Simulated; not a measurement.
Input (CCSD(T)/def2-SVPD):

Input:
```yaml
crystal:
  periodic: [false, false, false]
  atoms:
    - {symbol: Ag, position_ang: [-0.00000000, -0.00000000, -0.63988361]}
    - {symbol: C, position_ang: [0.00000000, 0.00000000, 1.51185450]}
    - {symbol: O, position_ang: [0.00000000, 0.00000000, 2.62542533]}
basis:
  gaussian:
    orbitals: def2-SVPD
total_charge: 1
magnetization: {spin_polarized: true, initial_magnetization: 2}
correlation: {method: ccsd_t, electrons: outside_noble_gas}
```

Output:

```
Functional definition: HF
integrals: 0.10 GiB planned
759 factors; integrals over basis functions are off by at most 1.3e-3 eV
mean field: 0.24 GiB planned
mean field evaluation 1: about -7021.5135 eV, gradient 3.6e1 eV
mean field evaluation 2: about -7021.6431 eV, gradient 3.6e1 eV
mean field evaluation 4: about -7028.7374 eV, gradient 6.3e0 eV
mean field evaluation 8: about -7029.8327 eV, gradient 7.5e-1 eV
mean field evaluation 16: about -7029.8514 eV, gradient 2.5e-6 eV
mean field evaluation 32: about -7029.8322 eV, gradient 1.0e0 eV
mean field evaluation 64: about -7025.6260 eV, gradient 6.4e0 eV
mean field evaluation 96: about -7027.0643 eV, gradient 9.5e-1 eV
mean field evaluation 128: about -7029.8289 eV, gradient 3.0e0 eV
mean field evaluation 160: about -7023.0098 eV, gradient 3.4e1 eV
mean field evaluation 192: about -7025.8967 eV, gradient 4.0e0 eV
mean field evaluation 224: about -7026.5039 eV, gradient 9.4e0 eV
mean field evaluation 256: about -7020.7054 eV, gradient 1.9e0 eV
mean field evaluation 288: about -7029.0962 eV, gradient 5.5e-3 eV
mean field evaluation 320: about -7029.0952 eV, gradient 1.1e-3 eV
mean field evaluation 352: about -7026.8883 eV, gradient 3.4e0 eV
mean field evaluation 384: about -7026.3083 eV, gradient 1.0e0 eV
mean field evaluation 416: about -7022.6634 eV, gradient 2.7e1 eV
mean field evaluation 448: about -7029.0962 eV, gradient 6.8e-3 eV
mean field evaluation 480: about -7028.0853 eV, gradient 3.0e-1 eV
mean field evaluation 512: about -7028.0938 eV, gradient 4.5e-3 eV
mean field evaluation 544: about -7027.7334 eV, gradient 9.7e-1 eV
mean field evaluation 576: about -7024.6904 eV, gradient 1.5e1 eV
mean field evaluation 608: about -7029.0946 eV, gradient 9.0e-2 eV
mean field evaluation 640: about -7029.0952 eV, gradient 5.7e-4 eV
mean field evaluation 672: about -7020.3736 eV, gradient 3.1e1 eV
mean field evaluation 704: about -7026.3462 eV, gradient 1.6e-2 eV
mean field evaluation 736: about -7026.3462 eV, gradient 5.2e-4 eV
mean field evaluation 768: about -7026.1666 eV, gradient 1.3e0 eV
mean field evaluation 800: about -7026.3339 eV, gradient 1.0e0 eV
mean field evaluation 832: about -7022.2365 eV, gradient 9.3e-4 eV
mean field evaluation 864: about -7021.1314 eV, gradient 1.9e1 eV
mean field evaluation 896: about -7027.7394 eV, gradient 1.4e-2 eV
mean field evaluation 928: about -7026.9289 eV, gradient 5.0e-2 eV
mean field evaluation 960: about -7029.0924 eV, gradient 5.7e-1 eV
mean field evaluation 992: about -7022.9218 eV, gradient 1.0e1 eV
mean field evaluation 1024: about -7019.7852 eV, gradient 2.4e1 eV
mean field evaluation 1056: about -7029.0968 eV, gradient 1.3e-1 eV
mean field evaluation 1088: about -7029.0952 eV, gradient 1.3e-2 eV
mean field evaluation 1120: about -7029.7965 eV, gradient 9.2e-1 eV
mean field evaluation 1152: about -7028.0618 eV, gradient 6.1e-1 eV
mean field evaluation 1184: about -7026.3462 eV, gradient 7.7e-3 eV
mean field evaluation 1216: about -7026.3906 eV, gradient 1.2e-1 eV
mean field evaluation 1248: about -7028.0938 eV, gradient 1.2e-2 eV
mean field evaluation 1280: about -7025.3651 eV, gradient 1.4e1 eV
mean field evaluation 1312: about -7026.3462 eV, gradient 4.5e-4 eV
mean field evaluation 1344: about -7026.1602 eV, gradient 2.4e-2 eV
mean field evaluation 1376: about -7027.7394 eV, gradient 4.8e-3 eV
mean field evaluation 1408: about -7023.5433 eV, gradient 4.0e-3 eV
mean field evaluation 1440: about -7029.0937 eV, gradient 4.2e-1 eV
mean field evaluation 1472: about -7027.7394 eV, gradient 9.5e-4 eV
mean field evaluation 1504: about -7026.7631 eV, gradient 2.2e0 eV
mean field evaluation 1536: about -7029.0952 eV, gradient 5.2e-4 eV
mean field -7029.85137540 eV, -258.3422730416 hartree, gradient 7.1e-6 eV, S^2 2.008342; 19 other end points of the search recorded, 0 dependent functions left out
determinant -7029.85137540 eV, -258.3422730416 hartree, with singles and doubles -7043.64009545 eV, -258.8489991571 hartree
determinant -7029.09623476 eV, -258.3145221347 hartree, with singles and doubles -7042.79337042 eV, -258.8178825861 hartree
determinant -7029.09520758 eV, -258.3144843868 hartree, with singles and doubles -7042.76942863 eV, -258.8170027417 hartree
determinant -7028.09375707 eV, -258.2776817592 hartree, with singles and doubles -7041.74472016 eV, -258.7793453998 hartree
determinant -7027.73944956 eV, -258.2646611983 hartree, with singles and doubles -7040.31549891 eV, -258.7268224876 hartree
determinant -7027.72636653 eV, -258.2641804059 hartree, with singles and doubles -7041.91895427 eV, -258.7857483852 hartree
determinant -7026.92898069 eV, -258.2348770169 hartree, with singles and doubles -7039.52009520 eV, -258.6975919406 hartree
determinant -7026.39168269 eV, -258.2151316795 hartree, with singles and doubles -7039.99996165 eV, -258.7152267072 hartree
6 core orbitals not correlated
reference -7029.85137540 eV, -258.3422730416 hartree; 11, 9 occupied and 60, 62 virtual orbitals, 759 factors
second order -13.71639041 eV of doubles, -0.00000000 eV of singles
coupled cluster: 0.36 GiB planned
cycle   1  -13.78032769 eV  change   -1.9e-1 eV  update   2.0e-2
cycle   2  -13.79659210 eV  change   -1.6e-2 eV  update   6.3e-3
cycle   3  -13.79729698 eV  change   -7.0e-4 eV  update   2.7e-3
cycle   4  -13.79945773 eV  change   -2.2e-3 eV  update   1.2e-3
cycle   5  -13.80007134 eV  change   -6.1e-4 eV  update   6.7e-4
cycle   6  -13.80092487 eV  change   -8.5e-4 eV  update   3.9e-4
cycle   7  -13.80117696 eV  change   -2.5e-4 eV  update   1.4e-4
cycle   8  -13.80121158 eV  change   -3.5e-5 eV  update   5.6e-5
cycle   9  -13.80124452 eV  change   -3.3e-5 eV  update   2.1e-5
cycle  10  -13.80123198 eV  change    1.3e-5 eV  update   1.1e-5
perturbative correction -0.45105590 eV, -0.0165759986 hartree
Total energy: -7044.10366328 eV, -258.8660349606 hartree
```

This state (charge 1, triplet) is run at the relaxed geometry of the species with charge 1 and multiplicity 1, and is a spin state other than that species' own.
